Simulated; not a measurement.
**Nudged elastic band run: ClH₅Sn**

input.yaml

```yaml
crystal:
  periodic: [false, false, false]
  atoms:
    - { symbol: Sn, position_ang: [0.4853, 0.0, -0.208641] }
    - { symbol: Cl, position_ang: [0.283585, 0.0, 2.183825] }
    - { symbol: H, position_ang: [2.182562, 0.0, -0.53887] }
    - { symbol: H, position_ang: [-0.291966, 1.43924, -0.767123] }
    - { symbol: H, position_ang: [-0.291966, -1.43924, -0.767123] }
    - { symbol: H, position_ang: [-3.316058, 0.0, 1.560495] }
    - { symbol: H, position_ang: [-2.607257, 0.0, 1.855235] }
basis:
  gaussian: { orbitals: def2-SVP }
hamiltonian:
  xc: blyp
  dispersion: d4
neb:
  order_check: false
  images: 7
  f_tol: 0.05
  max_iterations: 60
  optimiser: lbfgs
  climbing: true
  final_atoms:
    - { symbol: Sn, position_ang: [-0.32614775, 8.5e-07, -0.54458014] }
    - { symbol: Cl, position_ang: [-0.57890557, -4.11e-06, 3.5661441] }
    - { symbol: H, position_ang: [1.16879348, 2.88e-06, 0.31435854] }
    - { symbol: H, position_ang: [-0.46183667, 1.41751484, -1.52622318] }
    - { symbol: H, position_ang: [-0.46183628, -1.41751616, -1.52621806] }
    - { symbol: H, position_ang: [-1.64558756, 2.84e-06, 0.58976229] }
    - { symbol: H, position_ang: [-1.25027965, -1.13e-06, 2.44455444] }
  initial_path:
    images:
      - { positions_ang: [[0.4853, 0.0, -0.208641], [0.283585, 0.0, 2.183825], [2.182562, 0.0, -0.53887], [-0.291966, 1.43924, -0.767123], [-0.291966, -1.43924, -0.767123], [-3.316058, 0.0, 1.560495], [-2.607257, 0.0, 1.855235]] }
      - { positions_ang: [[0.36873057, 0.0, -0.15116966], [0.18912909, 0.0, 2.33259862], [2.05747568, 0.0, -0.5267362], [-0.41297721, 1.43438, -0.72316651], [-0.41297721, -1.43438, -0.72316651], [-2.97245496, 0.0, 1.3165112], [-2.37272595, 0.0, 1.79292705]] }
      - { positions_ang: [[0.25216113, 0.0, -0.09369832], [0.09467318, 0.0, 2.48137223], [1.93238936, 0.0, -0.51460239], [-0.53398842, 1.42952, -0.67921002], [-0.53398842, -1.42952, -0.67921002], [-2.62885192, 0.0, 1.0725274], [-2.13819491, 0.0, 1.73061911]] }
      - { positions_ang: [[0.1355917, 0.0, -0.03622697], [0.00021727, 0.0, 2.63014585], [1.80730304, 0.0, -0.50246859], [-0.65499963, 1.42466, -0.63525353], [-0.65499963, -1.42466, -0.63525353], [-2.28524888, 0.0, 0.8285436], [-1.90366386, 0.0, 1.66831116]] }
      - { positions_ang: [[0.01902227, 0.0, 0.02124437], [-0.09423864, 0.0, 2.77891947], [1.68221671, 0.0, -0.49033478], [-0.77601084, 1.4198, -0.59129703], [-0.77601084, -1.4198, -0.59129703], [-1.94164584, 0.0, 0.5845598], [-1.66913281, 0.0, 1.60600322]] }
      - { positions_ang: [[-0.06727024, 2.1e-07, -0.12021176], [-0.21540537, -1.03e-06, 2.97572563], [1.5538609, 7.2e-07, -0.28916145], [-0.6974673, 1.41922871, -0.82502857], [-0.6974672, -1.41922904, -0.82502729], [-1.86763127, 7.1e-07, 0.58586042], [-1.56441952, -2.8e-07, 1.81564102]] }
      - { positions_ang: [[-0.15356274, 4.2e-07, -0.26166789], [-0.33657211, -2.06e-06, 3.17253178], [1.4255051, 1.44e-06, -0.08798812], [-0.61892375, 1.41865742, -1.05876011], [-0.61892356, -1.41865808, -1.05875755], [-1.7936167, 1.42e-06, 0.58716105], [-1.45970623, -5.7e-07, 2.02527883]] }
      - { positions_ang: [[-0.23985525, 6.4e-07, -0.40312401], [-0.45773884, -3.08e-06, 3.36933794], [1.29714929, 2.16e-06, 0.11318521], [-0.54038021, 1.41808613, -1.29249164], [-0.54037992, -1.41808712, -1.2924878], [-1.71960213, 2.13e-06, 0.58846167], [-1.35499294, -8.5e-07, 2.23491664]] }
      - { positions_ang: [[-0.32614775, 8.5e-07, -0.54458014], [-0.57890557, -4.11e-06, 3.5661441], [1.16879348, 2.88e-06, 0.31435854], [-0.46183667, 1.41751484, -1.52622318], [-0.46183628, -1.41751616, -1.52621806], [-1.64558756, 2.84e-06, 0.58976229], [-1.25027965, -1.13e-06, 2.44455444]] }
```

Command:

```bash
$ dft run input.yaml --threads 1 --pin off --max-ram 2048MiB --backend cpu --events-out ev --progress --plain --runs-dir out
```

Output, in part (warnings, iteration lines, the closing report on the highest movable image, with atoms numbered from 0):

```
NEB end point (image 0): max|allowed force component| = 5.589e-3 eV/Å (the criterion of neb.relax_end_points is 1.000e-2)
NEB end point (image 8): max|allowed force component| = 2.912e-2 eV/Å (the criterion of neb.relax_end_points is 1.000e-2)
NEB iter   1: max|band force component| = 3.730e0 eV/Å  barrier→ = 2.7080 eV  barrier← = 1.9974 eV  Δτ_max = 0.0535 Å  (218 SCF iters)
NEB iter   2: max|band force component| = 3.170e0 eV/Å  barrier→ = 2.5124 eV  barrier← = 1.8018 eV  Δτ_max = 0.2000 Å  (184 SCF iters)
NEB iter   3: max|band force component| = 3.080e0 eV/Å  barrier→ = 2.0694 eV  barrier← = 1.3587 eV  Δτ_max = 0.0739 Å  (195 SCF iters)
NEB iter   4: max|band force component| = 1.048e0 eV/Å  barrier→ = 2.0166 eV  barrier← = 1.3059 eV  Δτ_max = 0.0446 Å  (187 SCF iters)
NEB iter   5: max|band force component| = 1.065e0 eV/Å  barrier→ = 1.9540 eV  barrier← = 1.2434 eV  Δτ_max = 0.0152 Å  (187 SCF iters)
NEB iter   6: max|band force component| = 7.018e-1 eV/Å  barrier→ = 1.9425 eV  barrier← = 1.2319 eV  Δτ_max = 0.0616 Å  (190 SCF iters)
NEB iter   7: max|band force component| = 5.757e-1 eV/Å  barrier→ = 1.8966 eV  barrier← = 1.1860 eV  Δτ_max = 0.0779 Å  (179 SCF iters)
NEB iter   8: max|band force component| = 1.032e0 eV/Å  barrier→ = 1.8588 eV  barrier← = 1.1481 eV  Δτ_max = 0.0160 Å  (180 SCF iters)
NEB iter   9: max|band force component| = 4.199e-1 eV/Å  barrier→ = 1.8548 eV  barrier← = 1.1442 eV  CI = image 5  Δτ_max = 0.0062 Å  (183 SCF iters)
NEB iter  10: max|band force component| = 3.624e-1 eV/Å  barrier→ = 1.8528 eV  barrier← = 1.1422 eV  CI = image 5  Δτ_max = 0.0521 Å  (162 SCF iters)
NEB iter  11: max|band force component| = 3.685e-1 eV/Å  barrier→ = 1.8395 eV  barrier← = 1.1289 eV  CI = image 5  Δτ_max = 0.0067 Å  (182 SCF iters)
NEB iter  12: max|band force component| = 2.685e-1 eV/Å  barrier→ = 1.8368 eV  barrier← = 1.1262 eV  CI = image 5  Δτ_max = 0.0333 Å  (170 SCF iters)
NEB iter  13: max|band force component| = 2.723e-1 eV/Å  barrier→ = 1.8262 eV  barrier← = 1.1155 eV  CI = image 5  Δτ_max = 0.0040 Å  (183 SCF iters)
NEB iter  14: max|band force component| = 2.136e-1 eV/Å  barrier→ = 1.8250 eV  barrier← = 1.1144 eV  CI = image 5  Δτ_max = 0.0262 Å  (143 SCF iters)
NEB iter  15: max|band force component| = 2.887e-1 eV/Å  barrier→ = 1.8185 eV  barrier← = 1.1079 eV  CI = image 5  Δτ_max = 0.0046 Å  (179 SCF iters)
NEB iter  16: max|band force component| = 2.034e-1 eV/Å  barrier→ = 1.8177 eV  barrier← = 1.1071 eV  CI = image 5  Δτ_max = 0.0212 Å  (149 SCF iters)
NEB iter  17: max|band force component| = 2.017e-1 eV/Å  barrier→ = 1.8146 eV  barrier← = 1.1040 eV  CI = image 5  Δτ_max = 0.0229 Å  (184 SCF iters)
NEB iter  18: max|band force component| = 2.799e-1 eV/Å  barrier→ = 1.8117 eV  barrier← = 1.1010 eV  CI = image 5  Δτ_max = 0.0044 Å  (181 SCF iters)
NEB iter  19: max|band force component| = 1.776e-1 eV/Å  barrier→ = 1.8112 eV  barrier← = 1.1006 eV  CI = image 5  Δτ_max = 0.0090 Å  (150 SCF iters)
NEB iter  20: max|band force component| = 1.017e-1 eV/Å  barrier→ = 1.8105 eV  barrier← = 1.0999 eV  CI = image 5  Δτ_max = 0.0074 Å  (177 SCF iters)
NEB iter  21: max|band force component| = 1.400e-1 eV/Å  barrier→ = 1.8098 eV  barrier← = 1.0991 eV  CI = image 5  Δτ_max = 0.0021 Å  (149 SCF iters)
NEB iter  22: max|band force component| = 9.163e-2 eV/Å  barrier→ = 1.8096 eV  barrier← = 1.0990 eV  CI = image 5  Δτ_max = 0.0097 Å  (126 SCF iters)
NEB iter  23: max|band force component| = 1.059e-1 eV/Å  barrier→ = 1.8090 eV  barrier← = 1.0984 eV  CI = image 5  Δτ_max = 0.0018 Å  (171 SCF iters)
NEB iter  24: max|band force component| = 8.302e-2 eV/Å  barrier→ = 1.8089 eV  barrier← = 1.0982 eV  CI = image 5  Δτ_max = 0.0068 Å  (126 SCF iters)
NEB iter  25: max|band force component| = 1.237e-1 eV/Å  barrier→ = 1.8085 eV  barrier← = 1.0978 eV  CI = image 5  Δτ_max = 0.0018 Å  (153 SCF iters)
NEB iter  26: max|band force component| = 6.789e-2 eV/Å  barrier→ = 1.8084 eV  barrier← = 1.0977 eV  CI = image 5  Δτ_max = 0.0060 Å  (126 SCF iters)
NEB iter  27: max|band force component| = 1.050e-1 eV/Å  barrier→ = 1.8081 eV  barrier← = 1.0975 eV  CI = image 5  Δτ_max = 0.0018 Å  (144 SCF iters)
NEB iter  28: max|band force component| = 7.220e-2 eV/Å  barrier→ = 1.8080 eV  barrier← = 1.0974 eV  CI = image 5  Δτ_max = 0.0047 Å  (127 SCF iters)
NEB iter  29: max|band force component| = 1.197e-1 eV/Å  barrier→ = 1.8079 eV  barrier← = 1.0972 eV  CI = image 5  Δτ_max = 0.0018 Å  (133 SCF iters)
NEB iter  30: max|band force component| = 6.266e-2 eV/Å  barrier→ = 1.8078 eV  barrier← = 1.0972 eV  CI = image 5  Δτ_max = 0.0042 Å  (121 SCF iters)
NEB iter  31: max|band force component| = 1.036e-1 eV/Å  barrier→ = 1.8077 eV  barrier← = 1.0971 eV  CI = image 5  Δτ_max = 0.0017 Å  (130 SCF iters)
NEB iter  32: max|band force component| = 6.258e-2 eV/Å  barrier→ = 1.8077 eV  barrier← = 1.0970 eV  CI = image 5  Δτ_max = 0.0034 Å  (122 SCF iters)
NEB iter  33: max|band force component| = 1.033e-1 eV/Å  barrier→ = 1.8076 eV  barrier← = 1.0969 eV  CI = image 5  Δτ_max = 0.0016 Å  (124 SCF iters)
NEB iter  34: max|band force component| = 5.786e-2 eV/Å  barrier→ = 1.8075 eV  barrier← = 1.0969 eV  CI = image 5  Δτ_max = 0.0037 Å  (119 SCF iters)
NEB iter  35: max|band force component| = 9.397e-2 eV/Å  barrier→ = 1.8075 eV  barrier← = 1.0968 eV  CI = image 5  Δτ_max = 0.0016 Å  (123 SCF iters)
NEB iter  36: max|band force component| = 5.531e-2 eV/Å  barrier→ = 1.8075 eV  barrier← = 1.0968 eV  CI = image 5  Δτ_max = 0.0029 Å  (117 SCF iters)
NEB iter  37: max|band force component| = 8.631e-2 eV/Å  barrier→ = 1.8074 eV  barrier← = 1.0968 eV  CI = image 5  Δτ_max = 0.0013 Å  (123 SCF iters)
NEB iter  38: max|band force component| = 5.219e-2 eV/Å  barrier→ = 1.8074 eV  barrier← = 1.0968 eV  CI = image 5  Δτ_max = 0.0035 Å  (115 SCF iters)
NEB iter  39: max|band force component| = 8.421e-2 eV/Å  barrier→ = 1.8073 eV  barrier← = 1.0967 eV  CI = image 5  Δτ_max = 0.0014 Å  (123 SCF iters)
NEB iter  40: max|band force component| = 4.913e-2 eV/Å  barrier→ = 1.8073 eV  barrier← = 1.0967 eV  CI = image 5  Δτ_max = 0.0000 Å  (295 SCF iters)
Total energy: -18427.47216742 eV, -677.1971115633 hartree
Atom 0 at    -0.208122     0.000000    -0.177177 Å, force     0.000575     0.000000     0.000997 eV/Å
Atom 1 at    -0.144278    -0.000001     2.724283 Å, force     0.012212     0.000000    -0.008682 eV/Å
Atom 2 at     1.505489     0.000001     0.070433 Å, force    -0.003356     0.000000     0.019307 eV/Å
Atom 3 at    -0.686145     1.473499    -0.954123 Å, force    -0.002976    -0.004748    -0.005727 eV/Å
Atom 4 at    -0.686145    -1.473499    -0.954121 Å, force    -0.002976     0.004748    -0.005727 eV/Å
Atom 5 at    -1.917952     0.000001     0.873637 Å, force    -0.004123    -0.000000     0.004174 eV/Å
Atom 6 at    -1.418648    -0.000000     1.734867 Å, force     0.000644    -0.000000    -0.004342 eV/Å
Dipole moment:    -0.044694    -0.000000    -0.593996 e Å
```

It converged. Another band between the same ends (7 images) ends at a top of the same energy, where a vibrational analysis finds 2 clearly imaginary modes. The orbitals stay closed-shell, which can raise the energy where a bond breaks towards radicals; this wasn't checked here.

Final band (atoms are numbered from 1 in the order of the input):

```csv
image,path coordinate (Å),energy (eV),Sn1–Cl2 (Å),H6–H7 (Å),Sn1–H6 (Å)
0,0.00,0.00,2.40,0.77,4.19
1,0.56,0.01,2.40,0.77,3.68
2,1.12,0.05,2.41,0.77,3.15
3,1.69,0.30,2.44,0.77,2.69
4,2.25,1.02,2.60,0.80,2.31
5,2.82,1.81,2.90,1.00,2.01
6,3.36,1.22,3.25,1.36,1.80
7,3.91,0.81,3.68,1.58,1.75
8,4.45,0.71,4.12,1.90,1.74
```

Time of the run: 2.3 min on 1 thread of AMD EPYC 9R45 96-Core Processor (Zen 5) (shared host), peak memory 0.14 GiB.
